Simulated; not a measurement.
A set of 12 reactions (ligand exchange), with CCSD(T)/CBS values in kJ/mol:

```tsv
reaction	ΔE
`[OH][Zn][O][SiH3]` + CH₃OH → `C[O][Zn][O][SiH3]` + H₂O	7.7
`[SeH][SiH2][TeH]` + H₂S → `S[SiH2][SeH]` + H₂Te	5.8
`CN[SiH2]NC` + CH₃OH → `CN[SiH2]OC` + CH₃NH₂	-46.2
`[OH][SnH2][OH]` + H₂Se → `[OH][SnH2][SeH]` + H₂O	-59.6
`F/C=N/P` + `O[SiH2]O` → `O[SiH2]OP` + `N=CF`	-13.7
`OC([SiH3])BF` + `O[Si](O)(O)F` → `O[Si](O)(F)O[SiH3]` + `OCBF`	-114.9
`BP[SiH](C)F` + `CO[SiH2]N` → `BN[SiH2]OC` + `C[SiH](F)P`	-87.3
`O[SiH](F)CCl` + `S[SiH2]Cl` → `O[SiH](F)S[SiH2]Cl` + `CCl`	-72.0
`O[Si@@H](F)[C@@H]1CO1` + `C[SeH]` → `C[Se][SiH](O)F` + `C1CO1`	-65.4
`B[CH](B)[AlH2]` + `[SH][GaH][Cl]` → `B[S][GaH][Cl]` + `B[CH2][AlH2]`	-26.0
`[OH][In]([SH])[O][SiH3]` + `O=C(O)[SeH]` → `O=C([SeH])O[SiH3]` + `[OH][In]([OH])[SH]`	25.3
`N#CC[SiH3]` + `[SiH3]C[SeH]` → `[SiH3]C[Se][SiH3]` + `CC#N`	-65.9
```

Gas-phase electronic energies from the program, PBE0-D4/def2-TZVP geometries. CCSD(T)/CBS is the MP2 limit (def2-TZVPP, def2-QZVPP) plus CCSD(T) − MP2 in def2-TZVPP, frozen cores. This one scheme is used for every species. DFT in def2-TZVPP. B3LYP here is the variant with VWN-RPA as its local correlation; programs differ in this. Elements past krypton have def2 core potentials. For Ga, In, Se, Sn, Te outer-core shells are correlated without core-valence functions, which leaves a few kJ/mol of doubt a bond. Scalar relativity is left out up to krypton. Each species was taken in one conformer, which may not be the lowest. Close contacts that the SMILES don't draw, and that count in the energies: H···Al 2.01 Å in `B[CH](B)[AlH2]`.

Question: Give the mean, mean absolute and largest difference (level minus CCSD(T)/CBS, kJ/mol) for: r2SCAN-D4, B3LYP-D4, B2PLYP, PBE, PBE0, B3LYP, HF/def2-TZVPP, SCS-MP2/def2-TZVPP, CCSD(T)/def2-TZVPP, HF/def2-QZVPP, MP2/def2-QZVPP, SCS-MP2/def2-QZVPP, HF/CBS(def2), MP2/CBS(def2). (Best estimate.)

Answer: Computed: 
```
             level  mean  mean absolute  largest
         r2SCAN-D4   1.4            2.9      7.6
          B3LYP-D4  -1.3            2.2     -7.2
            B2PLYP  -0.3            3.6      8.3
               PBE   3.9            5.2     20.1
              PBE0   2.1            3.3     11.0
             B3LYP  -0.1            4.4     -9.3
     HF/def2-TZVPP  -5.8            9.3    -28.8
SCS-MP2/def2-TZVPP  -0.6            3.4      8.7
CCSD(T)/def2-TZVPP   1.0            2.9      7.4
     HF/def2-QZVPP  -6.0            9.7    -31.5
    MP2/def2-QZVPP  -0.6            1.7     -4.6
SCS-MP2/def2-QZVPP  -1.1            2.5     -7.1
      HF/CBS(def2)  -6.0            9.8    -31.9
     MP2/CBS(def2)  -0.9            2.7     -5.8
```

The largest T1 diagnostic in the set is 0.016, for `[OH][Zn][O][SiH3]` (customary mark 0.02).

CCSD(T)/CBS is a level of theory with its own doubt, and the functionals carry their triple-zeta basis error, so these figures describe this set and don't rank the functionals.

Wall-clock times of runs on species here (3 to 15 atoms): PBE0-D4/def2-TZVPP single point (46 runs), 0.2 to 5.5 s each on 2 to 4 threads, plus one NVIDIA H100 GPU for 3 of the runs; B3LYP-D4/def2-TZVPP single point (46 runs), 0.25 to 8.5 s each on 2 to 4 threads, plus one NVIDIA H100 GPU for 3 of the runs; CCSD(T)/def2-QZVPP single point (11 runs), 1.4 s to 5.7 min each on 2 to 4 threads, plus one NVIDIA H100 GPU for 3 of the runs; MP2/def2-QZVPP single point (33 runs), 3.7 to 43 s each on 2 to 4 threads, plus one NVIDIA H100 GPU for 2 of the runs; CCSD(T)/def2-TZVPP single point (44 runs), 0.3 s to 19 min each on 2 to 4 threads, plus one NVIDIA H100 GPU for 5 of the runs; PBE0-D4/def2-TZVP vibrational analysis (35 runs), 0.8 s to 3.5 min each on 2 to 4 threads, plus one NVIDIA H100 GPU for one of the runs. They ran on various AMD EPYC, Arm Neoverse and Intel Xeon processors (where recorded). Some hosts and some GPUs were shared, and the program was a development build.
